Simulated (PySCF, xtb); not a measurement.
Protons, H atoms and electrons added to or taken from OS(=O)(=O)O. Isolated molecules, 0 K electronic values unless said otherwise. One relaxed conformer stands for each flexible species; it need not be the lowest. Strings in code marks are SMILES.

Quantity: electronic energy of isomers of H3O4S (charge +1) relative to `O=S(O)(O)=[OH+]` (O–S–O–H torsion -40°, O–S–O–H torsion -40°), in kcal/mol.

Level 1: PBE/6-31G* // PBE0-D3(BJ)/def2-TZVP (PySCF)
Level 2: SVWN5/6-31G* // PBE0-D3(BJ)/def2-TZVP (PySCF)
Level 3: frozen-core MP2/6-31G* // PBE0-D3(BJ)/def2-TZVP (PySCF)
Level 4: GFN2-xTB (xtb)

| species | level 2 | level 3 | level 4 |
|---|---|---|---|
| `O=S(=O)(O)[OH2+]` (not the most basic site) | 10.9 | 7.57 | 23.9 |

Question: What does level 1 give for each?

Answer: 
- `O=S(=O)(O)[OH2+]` (not the most basic site): 6.78
